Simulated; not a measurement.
A nudged elastic band was laid between two geometries of C3H2Se (6 atoms, charge 0, multiplicity 1).

Computed with UKS B3LYP-D4/def2-SVP.

- movable images: 9
- climbing image: yes
- spring: 5.0 eV/Å²
- optimiser: quadratic models (default)
- start path: through a guess of the saddle point
- force threshold: 0.05 eV/Å
- iteration limit: 52
- end points: relaxed

Image 0:

```xyz
6
Properties=species:S:1:pos:R:3
C 0.381 1.299 -0.830
C 0.130 0.309 -0.166
C -0.141 -0.831 0.613
Se -1.555 -1.890 0.410
H 0.589 2.170 -1.424
H 0.596 -1.057 1.398
```

Image 10:

```xyz
6
Properties=species:S:1:pos:R:3
C 0.317 1.531 -1.084
C 0.286 0.591 -0.288
C 0.391 -0.399 0.660
Se -0.943 -1.635 0.675
H 0.365 2.358 -1.767
H -0.416 -2.446 1.803
```

(1) Which bonds break or form, and what moves?

(2) Give the energies along the band, and the barrier.

(3) What is the geometry of the highest image?

(4) What are the harmonic wavenumbers there?

## Answers

(1) Bonds broken: C3–H6. Bonds formed: Se4–H6.

(2) It converged. The highest image is number 5 of 0 to 10, 307.1 kJ/mol above the first end and 134.0 kJ/mol above the last; the last end lies 173.2 kJ/mol above the first. A vibrational analysis at the climbing image gives one clearly imaginary mode, 1725i cm⁻¹: a first-order saddle point.

```json
{"image": "0", "path coordinate (Å)": "0.00", "energy (kJ/mol)": "0.0", "C3–H6 (Å)": "1.10", "Se4–H6 (Å)": "2.51"}
{"image": "1", "path coordinate (Å)": "0.24", "energy (kJ/mol)": "10.8", "C3–H6 (Å)": "1.10", "Se4–H6 (Å)": "2.38"}
{"image": "2", "path coordinate (Å)": "0.47", "energy (kJ/mol)": "58.7", "C3–H6 (Å)": "1.10", "Se4–H6 (Å)": "2.17"}
{"image": "3", "path coordinate (Å)": "0.71", "energy (kJ/mol)": "146.6", "C3–H6 (Å)": "1.15", "Se4–H6 (Å)": "1.95"}
{"image": "4", "path coordinate (Å)": "0.94", "energy (kJ/mol)": "255.0", "C3–H6 (Å)": "1.29", "Se4–H6 (Å)": "1.75"}
{"image": "5", "path coordinate (Å)": "1.18", "energy (kJ/mol)": "307.1", "C3–H6 (Å)": "1.52", "Se4–H6 (Å)": "1.58"}
{"image": "6", "path coordinate (Å)": "1.43", "energy (kJ/mol)": "271.9", "C3–H6 (Å)": "1.78", "Se4–H6 (Å)": "1.48"}
{"image": "7", "path coordinate (Å)": "1.68", "energy (kJ/mol)": "220.3", "C3–H6 (Å)": "2.04", "Se4–H6 (Å)": "1.46"}
{"image": "8", "path coordinate (Å)": "1.93", "energy (kJ/mol)": "187.0", "C3–H6 (Å)": "2.28", "Se4–H6 (Å)": "1.47"}
{"image": "9", "path coordinate (Å)": "2.18", "energy (kJ/mol)": "175.4", "C3–H6 (Å)": "2.43", "Se4–H6 (Å)": "1.48"}
{"image": "10", "path coordinate (Å)": "2.43", "energy (kJ/mol)": "173.2", "C3–H6 (Å)": "2.48", "Se4–H6 (Å)": "1.49"}
```

(3) 
```xyz
6
Properties=species:S:1:pos:R:3
C 0.351 1.450 -0.986
C 0.191 0.470 -0.258
C 0.113 -0.589 0.603
Se -1.222 -1.890 0.677
H 0.500 2.307 -1.616
H 0.068 -1.748 1.579
```

(4) 1725i, 131, 218, 399, 449, 464, 610, 763, 1150, 1993, 2046, 3462 cm⁻¹.

Run time: 4.4 min on 2 threads of Intel(R) Xeon(R) 6975P-C (Granite Rapids) (shared host), peak memory 0.3 GiB.
